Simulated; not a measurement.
The curium ion Cm2+, 94 electrons, occupied as [Xe] 4f14 5d10 5f8 6p6 6f2 (not the ground configuration).

All-electron calculation, Dirac Kohn-Sham, PBEsol, spin-unpolarised, spherical densities, point nucleus; open shells are shared between the two j in proportion to 2j + 1. Program: a radial shooting solver on a logarithmic mesh with Libxc functionals.

Energy parts (eV):
| part | energy |
|---|---|
| total | -853166.44 |
| kinetic | 1074280.70 |
| electron-nucleus | -2227014.31 |
| Hartree | 313446.31 |
| exchange-correlation | -13879.14 |

Orbitals (lengths in bohr, moments of r in powers of bohr; <r^-3> diverges for s and p1/2):
orbital      occ.  eigenvalue (eV)  <r^-3>       <r^4>  small-component weight
1s1/2           2        -128630.3       -   1.550e-07                1.41e-01
2s1/2           2        -24441.78       -  0.00002058                3.36e-02
2p1/2           2        -23593.09       -  0.00001164                3.37e-02
2p3/2           4        -18850.66   41280  0.00002369                2.79e-02
3s1/2           2        -6274.801       -   0.0007316                1.16e-02
3p1/2           2        -5890.622       -   0.0006163                1.15e-02
3p3/2           4        -4785.552   10430    0.001033                9.84e-03
3d3/2           4        -4190.753    1865   0.0006463                9.74e-03
3d5/2           6        -3972.325    1398   0.0007472                9.33e-03
4s1/2           2        -1659.694       -     0.01453                4.28e-03
4p1/2           2        -1484.807       -     0.01466                4.17e-03
4p3/2           4        -1190.436    2818     0.02330                3.52e-03
4d3/2           4        -916.2202   477.4     0.02382                3.30e-03
4d5/2           6        -862.9496   347.7     0.02698                3.15e-03
4f5/2           6        -501.6996   88.17     0.02670                2.81e-03
4f7/2           8        -487.3180   82.04     0.02834                2.75e-03
5s1/2           2        -398.1612       -      0.2482                1.44e-03
5p1/2           2        -328.1524       -      0.2926                1.33e-03
5p3/2           4        -254.7831   698.7      0.4705                1.10e-03
5d3/2           4        -152.9748   99.85      0.7552                8.92e-04
5d5/2           6        -142.0491   71.51      0.8679                8.40e-04
5f5/2     3.42857         -33.2375   9.420       4.958                4.37e-04
5f7/2     4.57143         -31.7763   8.559       5.489                4.19e-04
6p1/2           2         -60.6045       -       8.380                2.96e-04
6p3/2           4         -47.7911   118.3       14.36                2.28e-04
6f5/2    0.857143          -7.3479  0.3561        1150                2.55e-05
6f7/2     1.14286          -7.2923  0.3408        1188                2.54e-05

The highest occupied level is 6f7/2 at -7.292 eV. Summed over all electrons, <r^2> = 102.6 bohr^2, which gives a Langevin (diamagnetic) susceptibility term of -81.3 x 10^-6 cm^3/mol.

Run time: the run behind this took 0.21 s of wall time on one thread (processor not recorded).
